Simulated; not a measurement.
Coupled-cluster diagnostics for [NbO3(OH)]2- (NbO4H²⁻).

Geometry of the singlet (B3LYP-D4/def2-SVPD):

Cartesian coordinates in Å:
```
Nb 0.278 0.149 0.392
O 0.660 -1.074 1.691
O 1.735 1.177 0.005
O -1.182 1.166 0.814
O -0.306 -0.869 -1.338
H -1.185 -0.549 -1.564
```

In the def2 sets Nb takes a core potential; there is no spin–orbit coupling. Correlated methods freeze 4 core orbitals; core or outer-core shells of Nb are correlated, in sets that lack core-valence functions. A multiply charged anion in the gas phase is held together partly by the finite basis.

Problem. Estimate the CCSD(T) correlation energy, the shares of MP2 and (T), T1 and the reference's ⟨S²⟩ for: charge -2, singlet, own geometry in def2-SVPD; and the rough time on 4 threads of Arm Neoverse V1 on a shared host.

Solution. 
```json
{"state": "charge -2, singlet, own geometry", "basis": "def2-SVPD", "correlation (eV)": "-33.259", "MP2 share (%)": "99.4", "(T) share (%)": "5.0", "T1": "0.026", "⟨S²⟩ (pure)": "0.00 (0.00)", "wall time": "30 s"}
```
Customary marks for T1 are 0.02 (closed shells), 0.045 (open shells) and about 0.05 (3d metals). T1 exceeds 0.02 in 1 of 1 rows and 0.045 in 0; the higher it lies, the less the single-reference result can be trusted.
